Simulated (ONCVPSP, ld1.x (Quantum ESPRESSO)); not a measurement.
## Pseudopotentials across the periodic table

Generated with ld1.x 7.5 (TM, RRKJ, ultrasoft, PAW), atompaw 4.2 or ONCVPSP 4.0.1. The cutoff is in Ry: for ld1.x and atompaw files where the sum of valence levels is converged to 10 mRy in a Bessel basis, for ONCV files where the hardest occupied wave has 1 mHa per electron of residual kinetic energy. The error is the largest all-electron minus pseudo excitation energy over each file’s own four to seven test configurations (ionisations up to +4, promotions, holes and added fractions of an electron), all of which were solved. The labels leave out finer settings (local radius, basis sizes, second energies), which also bear on the numbers. Spin-polarised tests are not counted. The rows are a selection from randomly drawn settings: files with unsolved tests, undetermined cutoffs or missed reference levels are left out.

A true bound ghost makes a file unfit for plane-wave use even where its test errors are small: the radial tests pick states by their node count and pass the ghost by.

| element | potential | cutoff (Ry) | largest error (meV) | bound ghosts |
| --- | --- | --- | --- | --- |
| Al | RRKJ, PBE, scalar-relativistic, rc 2.10/2.95 (sp), local smoothed, core correction yes, reference 3s2 3p1 | 18 | +25 | none |
| Mo | ONCV, LDA (Perdew-Wang 92), fully relativistic, rc 2.05/1.35/1.35 (spd), local d, core correction yes, reference 4s2 4p6 4d5 5s1, qcut 5.5/5.4/8.4, projectors 2/2/0 | 127 | +7.9 | none |
| Pd | ONCV, PBEsol, scalar-relativistic, rc 1.55/1.75/1.15 (spd), local d, core correction no, reference 4s2 4p6 4d8, qcut 7.5/9.9/7.7, projectors 2/2/0 | 62 | +3.7 | none |
| In | TM semilocal, PBEsol, scalar-relativistic, rc 2.05/2.40/2.00 (spd), local p, core correction no, reference 5s1 5p2 | 10 | +24 | none |
| In | ONCV, LDA (Perdew-Wang 92), scalar-relativistic, rc 1.75/1.75/1.30 (spd), local smoothed, core correction yes, reference 5s1.5, qcut 3.1/4.2/8.7, projectors 1/3/2 | 57 | -54 | s, p |

(1) Fill in the row for Au: PAW, BP86, scalar-relativistic, rc 2.05/2.50/1.85 (spd), local smoothed, core correction yes, reference 5d10 6s0.5 6p0.5.

(2) Fill in the row for Fr: ONCV, LDA (Perdew-Zunger), non-relativistic, rc 3.10/3.05/2.70 (spd), local smoothed, core correction yes, reference 6s2 6p6 7s0.75, qcut 4.4/3.8/3.5, projectors 2/2/2.

(3) Fill in the row for Ga: RRKJ, PBEsol, scalar-relativistic, rc 1.90/2.25 (sp), local s, core correction yes, reference 4s2 4p0.

## Answers

(1) cutoff 35 Ry, largest error -604 meV, bound ghosts: s.

(2) cutoff 11 Ry, largest error -46 meV, bound ghosts: s.

(3) cutoff 15 Ry, largest error -116 meV, bound ghosts: none.

Time and hardware: 8 timed runs behind this took 2.3 to 6.1 s of wall time each (median 3.5 s), on one thread (processor not recorded).
